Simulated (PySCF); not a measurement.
PySCF input (BP86/def2-TZVPD):

```python
from pyscf import gto, scf, dft

mol = gto.M(
    atom='''
    Sb   -0.00000000   -0.00000000   -1.29665455
    Sb    0.00000000    0.00000000    1.29665455
    ''',
    basis='def2-tzvpd',
    ecp='def2-tzvp',
    charge=-1,
    spin=1,
    symmetry='D2h',
    verbose=4,
)

mf = dft.UKS(mol, xc='bp86').density_fit(auxbasis='def2-universal-jkfit')
mf.grids.level = 3
mf.conv_tol = 1e-9
mf.max_cycle = 100
mf.max_memory = 1500
mf.kernel()
if not mf.converged:
    mf = mf.newton()
    mf.kernel(mf.make_rdm1())
mf.analyze()
```

Output:

```
PySCF version 2.14.0

[INPUT] verbose = 4
[INPUT] num. atoms = 2
[INPUT] num. electrons = 47
[INPUT] charge = -1
[INPUT] spin (= nelec alpha-beta = 2S) = 1
[INPUT] symmetry D2h subgroup None
[INPUT] Mole.unit = angstrom
[INPUT] Symbol           X                Y                Z      unit          X                Y                Z       unit  Magmom
[INPUT]  1 Sb     0.000000000000   0.000000000000  -1.296654550000 AA    0.000000000000   0.000000000000  -2.450321977671 Bohr   0.0
[INPUT]  2 Sb     0.000000000000   0.000000000000   1.296654550000 AA    0.000000000000   0.000000000000   2.450321977671 Bohr   0.0

nuclear repulsion = 107.944997600433
point group symmetry = Dooh, use subgroup D2h
symmetry origin: [0. 0. 0.]
symmetry axis x: [1. 0. 0.]
symmetry axis y: [0. 1. 0.]
symmetry axis z: [0. 0. 1.]
num. orbitals of irrep Ag = 24
num. orbitals of irrep B1g = 6
num. orbitals of irrep B2g = 13
num. orbitals of irrep B3g = 13
num. orbitals of irrep Au = 6
num. orbitals of irrep B1u = 24
num. orbitals of irrep B2u = 13
num. orbitals of irrep B3u = 13
number of shells = 36
number of NR pGTOs = 194
number of NR cGTOs = 112
basis = def2-tzvpd
ecp = def2-tzvp

******** <class 'pyscf.df.df_jk.DFSymAdaptedUKS'> ********
method = DFSymAdaptedUKS
initial guess = minao
damping factor = 0
level_shift factor = 0
DIIS = <class 'pyscf.scf.diis.CDIIS'>
diis_start_cycle = 1
diis_space = 8
diis_damp = 0
SCF conv_tol = 1e-09
SCF conv_tol_grad = None
SCF max_cycles = 100
direct_scf = False
number electrons alpha = 24  beta = 23
XC library pyscf.dft.libxc version 7.1.2
    S. Lehtola, C. Steigemann, M. J. T. Oliveira, and M. A. L. Marques,  SoftwareX 7, 1–5 (2018)
XC functionals = bp86
    A. D. Becke,  Phys. Rev. A 38, 3098 (1988)
    J. P. Perdew,  Phys. Rev. B 33, 8822 (1986)
    J. P. Perdew,  Phys. Rev. B 34, 7406–7406 (1986)
radial grids:
    Treutler-Ahlrichs [JCP 102, 346 (1995); DOI:10.1063/1.469408] (M4) radial grids

becke partition: Becke, JCP 88, 2547 (1988); DOI:10.1063/1.454033
pruning grids: <function nwchem_prune>
grids dens level: 3
symmetrized grids: D2h
[...]
WARN: alpha-B3g LUMO 0.0404451826402958 < system HOMO 0.0403443850886096

Extra cycle  E= -480.839098683578  delta_E= -1.36e-12  |g|= 6.45e-07  |ddm|= 3.63e-06
converged SCF energy = -480.839098683578  <S^2> = 0.75219878  2S+1 = 2.0021976
**** SCF Summaries ****
Total Energy =                        -480.839098683577674
Nuclear Repulsion Energy =             107.944997600432600
One-electron Energy =                -1064.718029572525666
Two-electron Energy =                  475.933933288515448
Two-electron Coulomb Energy =          515.102131875015289
DFT Exchange-Correlation Energy =      -39.168198586499827
HOMO-LUMO gap [eV] =                     0.002742841088805
Wave-function symmetry = B2g
alpha occupancy for each irrep:     Ag  B1g  B2g  B3g   Au  B1u  B2u  B3u
                                     6    1    3    2    1    5    3    3
beta  occupancy for each irrep:     Ag  B1g  B2g  B3g   Au  B1u  B2u  B3u
                                     6    1    2    2    1    5    3    3
**** MO energy ****
alpha MO #1 (Ag #1), energy= -5.30412663136704 occ= 1
alpha MO #2 (B1u #1), energy= -5.30407894795592 occ= 1
alpha MO #3 (B2u #1), energy= -3.57396249619077 occ= 1
alpha MO #4 (B3g #1), energy= -3.57390941392424 occ= 1
alpha MO #5 (Ag #2), energy= -3.56968950090601 occ= 1
alpha MO #6 (B1u #2), energy= -3.56894882628008 occ= 1
alpha MO #7 (B3u #1), energy= -3.56812420318324 occ= 1
alpha MO #8 (B2g #1), energy= -3.56807109091371 occ= 1
alpha MO #9 (Ag #3), energy= -1.01752740589298 occ= 1
alpha MO #10 (B2u #2), energy= -1.01300191217723 occ= 1
alpha MO #11 (B1u #3), energy= -1.00988249825611 occ= 1
alpha MO #12 (B1g #1), energy= -1.00960295934038 occ= 1
alpha MO #13 (Au #1), energy= -1.00902633944461 occ= 1
alpha MO #14 (Ag #4), energy= -1.00870372246875 occ= 1
alpha MO #15 (B3u #2), energy= -1.00838287731535 occ= 1
alpha MO #16 (B3g #2), energy= -1.00775534901867 occ= 1
alpha MO #17 (B2g #2), energy= -1.00314388437523 occ= 1
alpha MO #18 (B1u #4), energy= -1.00088168448417 occ= 1
alpha MO #19 (Ag #5), energy= -0.336081410722371 occ= 1
alpha MO #20 (B1u #5), energy= -0.236063266145668 occ= 1
alpha MO #21 (Ag #6), energy= -0.0438158859286784 occ= 1
alpha MO #22 (B2u #3), energy= -0.0300868909059706 occ= 1
alpha MO #23 (B3u #3), energy= -0.0271388046499093 occ= 1
alpha MO #24 (B2g #3), energy= 0.0403443850886096 occ= 1
alpha MO #25 (B3g #3), energy= 0.0404451826402958 occ= 0
alpha MO #26 (B1u #6), energy= 0.107448407681936 occ= 0
alpha MO #27 (Ag #7), energy= 0.133791620372865 occ= 0
alpha MO #28 (B1u #7), energy= 0.178437830882048 occ= 0
alpha MO #29 (B1g #2), energy= 0.183119285824088 occ= 0
alpha MO #30 (Ag #8), energy= 0.183743959242977 occ= 0
alpha MO #31 (Ag #9), energy= 0.191707008323867 occ= 0
alpha MO #32 (B3u #4), energy= 0.198687105582461 occ= 0
alpha MO #33 (B2u #4), energy= 0.203082350019758 occ= 0
alpha MO #34 (B2g #4), energy= 0.214494611099541 occ= 0
alpha MO #35 (B3g #4), energy= 0.219767066320531 occ= 0
alpha MO #36 (Au #2), energy= 0.230407067713764 occ= 0
alpha MO #37 (B1u #8), energy= 0.231834623793935 occ= 0
alpha MO #38 (B1u #9), energy= 0.242491848371095 occ= 0
alpha MO #39 (B2u #5), energy= 0.256288214716411 occ= 0
alpha MO #40 (B3u #5), energy= 0.261039765682744 occ= 0
alpha MO #41 (Ag #10), energy= 0.343325635774375 occ= 0
alpha MO #42 (B2g #5), energy= 0.363428369560558 occ= 0
alpha MO #43 (B3g #5), energy= 0.365018940281878 occ= 0
alpha MO #44 (B1u #10), energy= 0.372518279863771 occ= 0
alpha MO #45 (B2u #6), energy= 0.412168170393239 occ= 0
alpha MO #46 (B3u #6), energy= 0.413502294729165 occ= 0
alpha MO #47 (B1g #3), energy= 0.424369131472279 occ= 0
alpha MO #48 (Ag #11), energy= 0.42517881446113 occ= 0
alpha MO #49 (Ag #12), energy= 0.459996330402324 occ= 0
alpha MO #50 (Au #3), energy= 0.480685497087028 occ= 0
alpha MO #51 (B1u #11), energy= 0.481923241460906 occ= 0
alpha MO #52 (B2g #6), energy= 0.532599868433904 occ= 0
alpha MO #53 (B3g #6), energy= 0.533272934461108 occ= 0
alpha MO #54 (Ag #13), energy= 0.566982358068305 occ= 0
alpha MO #55 (B1u #12), energy= 0.578480497371658 occ= 0
alpha MO #56 (B1u #13), energy= 0.746986237328996 occ= 0
alpha MO #57 (B1g #4), energy= 0.827766954380915 occ= 0
alpha MO #58 (Ag #14), energy= 0.828344121583711 occ= 0
alpha MO #59 (B2u #7), energy= 0.845620342961367 occ= 0
alpha MO #60 (B3u #7), energy= 0.847797234570118 occ= 0
alpha MO #61 (Ag #15), energy= 0.878981733864523 occ= 0
alpha MO #62 (B3u #8), energy= 0.88552727844427 occ= 0
alpha MO #63 (B2u #8), energy= 0.885594043337766 occ= 0
alpha MO #64 (B2g #7), energy= 0.921908732747656 occ= 0
alpha MO #65 (B3g #7), energy= 0.921985848069925 occ= 0
alpha MO #66 (B2u #9), energy= 0.929706632126072 occ= 0
alpha MO #67 (B3u #9), energy= 0.933370362946929 occ= 0
alpha MO #68 (B3g #8), energy= 1.01809673842668 occ= 0
alpha MO #69 (Au #4), energy= 1.01967376641714 occ= 0
alpha MO #70 (B2g #8), energy= 1.019995617856 occ= 0
alpha MO #71 (B1u #14), energy= 1.02017486595813 occ= 0
alpha MO #72 (B1u #15), energy= 1.09538724753022 occ= 0
alpha MO #73 (Ag #16), energy= 1.15700660534007 occ= 0
alpha MO #74 (B3g #9), energy= 1.27459054813452 occ= 0
alpha MO #75 (B2g #9), energy= 1.27857624028568 occ= 0
alpha MO #76 (B1u #16), energy= 1.32354990081247 occ= 0
alpha MO #77 (B1g #5), energy= 1.43268612065699 occ= 0
alpha MO #78 (Ag #17), energy= 1.43321708793927 occ= 0
alpha MO #79 (B3g #10), energy= 1.46301224150311 occ= 0
alpha MO #80 (Au #5), energy= 1.46307078525198 occ= 0
alpha MO #81 (B1u #17), energy= 1.46370168808605 occ= 0
alpha MO #82 (B2g #10), energy= 1.4649209864419 occ= 0
alpha MO #83 (B2u #10), energy= 1.47515605709149 occ= 0
alpha MO #84 (B3u #10), energy= 1.47865783940791 occ= 0
alpha MO #85 (Ag #18), energy= 1.54153501186358 occ= 0
alpha MO #86 (B1u #18), energy= 1.70152709521952 occ= 0
alpha MO #87 (B1g #6), energy= 2.41006447004299 occ= 0
alpha MO #88 (Ag #19), energy= 2.41021026998955 occ= 0
alpha MO #89 (B3u #11), energy= 2.43668083556803 occ= 0
alpha MO #90 (B2u #11), energy= 2.43671312759182 occ= 0
alpha MO #91 (B2g #11), energy= 2.46309927434722 occ= 0
alpha MO #92 (B3g #11), energy= 2.46313278856519 occ= 0
alpha MO #93 (B2u #12), energy= 2.48521017861931 occ= 0
alpha MO #94 (B3u #12), energy= 2.49042264993424 occ= 0
alpha MO #95 (Au #6), energy= 2.53687022557027 occ= 0
alpha MO #96 (B1u #19), energy= 2.53706199999391 occ= 0
alpha MO #97 (B3g #12), energy= 2.6897543563471 occ= 0
alpha MO #98 (B2g #12), energy= 2.69403775857945 occ= 0
alpha MO #99 (Ag #20), energy= 2.73735293086422 occ= 0
alpha MO #100 (B1u #20), energy= 2.77162066605397 occ= 0
alpha MO #101 (Ag #21), energy= 3.54585580829551 occ= 0
alpha MO #102 (B1u #21), energy= 3.7293624745905 occ= 0
```
